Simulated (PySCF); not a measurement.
**From a computed spectrum to the compound**

A species of 9 atoms with charge 2 has these harmonic modes (PBE0, small Gaussian bases with core potentials, PySCF 2.14.0):

```csv
cm⁻¹,km/mol,symmetry
167,29.9,b1
271,0.0,a2
294,6.1,a1
402,8.7,b2
423,55.3,b1
496,32.9,b2
552,38.4,a1
843,15.3,b1
903,8.6,a1
1034,3.8,b1
1050,0.0,a2
1063,35.2,a1
1129,21.0,b2
1246,174.0,b2
1361,313.3,a1
1405,8.0,b2
1574,379.3,b2
1608,291.2,a1
3188,0.7,a1
3188,39.0,b2
3244,65.6,a1
```

Problem. Which species is it, and in which structure?

Solution. [Yb(mal)]2+ (singlet in the valence; each metal's 4f electrons, 13 of them, lie in its core potential, out of spins and levels):
```xyz
9

Yb    0.0000    0.0000   -0.6934
O     1.2928    0.0000    0.8277
O    -1.2928    0.0000    0.8277
C     1.2162    0.0000    2.1304
C    -1.2162    0.0000    2.1304
C     0.0000    0.0000    2.8081
H     2.1778    0.0000    2.6659
H    -2.1778    0.0000    2.6659
H     0.0000    0.0000    3.9010
```
Ideal gas at 298.15 K and 1 bar: S = 333.2 J/(mol K), Cp = 89.3 J/(mol K), H − H(0 K) = 17.2 kJ/mol (rigid rotor, harmonic modes, spin degeneracy alone, that of the 4f electrons in the core included). An lcecp potential fixes the number of 4f electrons, so in runs with it no electron can move into or out of that shell.
 The answer isn't unique; the calculation gave this one.

Run time: the PySCF run behind this (9 atoms in its input) took 2.3 min of wall time on 2 threads of Arm Neoverse V1. The host was shared, so the time is rough.
